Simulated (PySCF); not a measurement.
## Nuclear repulsion and electron count by hand

System: HF2, charge -1, singlet, geometry from GFN2-xTB. Level: WB97X/def2-SVP (PySCF). Sums are taken with unrounded values, so a last digit can differ.

Coordinates (Å):

```
atom        x        y         z
----  -------  -------  --------
F1    0.00000  0.00000  -1.14070
H2    0.00000  0.00000   0.00000
F3    0.00000  0.00000   1.14070
```

Question: Work out the nuclear repulsion energy and the numbers of alpha and beta electrons.

Answer: In atomic units each pair adds Z_i Z_j / r_ij, with r in bohr (1 bohr = 0.529177 Å).
| pair | r (Å) | r (bohr) | Z_i Z_j | term (Eh) |
|---|---|---|---|---|
| F1-H2 | 1.1407 | 2.1556 | 9 | 4.1752 |
| F1-F3 | 2.2814 | 4.3112 | 81 | 18.7882 |
| H2-F3 | 1.1407 | 2.1556 | 9 | 4.1752 |
The sum is 27.1385 Eh; PySCF gives 27.1385 Eh. The atomic numbers add up to 19, so at charge -1 there are 20 electrons; multiplicity 1 means 0 unpaired, so 10 alpha and 10 beta.
